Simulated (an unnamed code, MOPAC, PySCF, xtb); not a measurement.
Ligand exchange on a metal centre used in film growth or etching (Zn OH-NH2). All species are isolated molecules in the gas phase. One relaxed conformer stands for each flexible species; it need not be the lowest.

Quantity: redistribution energy (mixed species minus the weighted end members), in eV. Semi-empirical values (MOPAC) are differences of heats of formation.

Level 1: frozen-core CCSD(T)/def2-TZVPP // PBE-D3(BJ)/def2-SVP (unnamed code)
Level 2: M06-2X/6-31G* (LANL2DZ on Zn) // PBE-D3(BJ)/def2-SVP (PySCF)
Level 3: AM1 // PBE-D3(BJ)/def2-SVP (MOPAC)
Level 4: GFN2-xTB (xtb)

| species | level 2 | level 3 | level 4 |
|---|---|---|---|
| 1 of 2 OH replaced by NH2: [Zn(OH)(NH2)] | -0.019 | -0.003 | -0.076 |

Problem. What does level 1 give for each?

Solution. 
- 1 of 2 OH replaced by NH2: [Zn(OH)(NH2)]: -0.017
